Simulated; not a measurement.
Consider the formal exchange of groups at the Sn–N bond: `[NH2][SnH3]` + `CCS` → `SC[CH2][SnH3]` + NH₃.

Isolated molecules relaxed with PBE0-D4/def2-TZVP; ΔE leaves out vibrations. CCSD(T)/CBS adds triple-zeta CCSD(T) − MP2 to the extrapolated MP2 energy (def2 sets, frozen cores). This one scheme is used for every species. Functionals use def2-TZVPP. def2 core potentials past Kr. For Sn outer-core shells are correlated without core-valence functions, which leaves a few kJ/mol of doubt a bond. One conformer a species, not always the lowest.

(1) Is it downhill or uphill in electronic energy at CCSD(T)/CBS, and by how much? (Best estimate.)

(2) What do these levels give: PBE0-D4, ωB97X-V, B2PLYP, r2SCAN, MP2/def2-TZVPP, SCS-MP2/def2-TZVPP? (Estimate.)

Largest T1 diagnostic among the species: 0.013.

Answers

(1) The program gave: Uphill: ΔE = +2.6 kcal/mol.

(2) The calculation gave: PBE0-D4 2.9, ωB97X-V 4.2, B2PLYP 4.5, r2SCAN 4.3, MP2/def2-TZVPP 2.2, SCS-MP2/def2-TZVPP 3.4 kcal/mol.

In def2-TZVPP, CCSD(T) changes the Hartree–Fock value by −4.0 kcal/mol (the triples alone add −0.4 kcal/mol) and MP2 changes it by −4.6 kcal/mol. The D4 term adds −1.5 kcal/mol with B3LYP and −0.9 kcal/mol with PBE0; it sums over pairs of atoms, weighted by their polarisabilities, and B3LYP, whose exchange is more repulsive, gets the larger term.

B3LYP here is the variant with VWN-RPA as its local correlation; programs differ in this.

Wall-clock times of runs on species here (4 to 12 atoms): PBE0-D4/def2-TZVPP single point (4 runs), 0.46 to 4.4 s each; wB97X-V/def2-TZVPP single point (4 runs), 1.9 to 11 s each; CCSD(T)/def2-TZVPP single point (4 runs), 1.6 s to 5.7 min each; PBE0-D4/def2-TZVP vibrational analysis (3 runs), 7.5 to 56 s each. They ran on 2 to 4 threads of various AMD EPYC, Arm Neoverse and Intel Xeon processors (where recorded). Some hosts were shared, and the program was a development build.
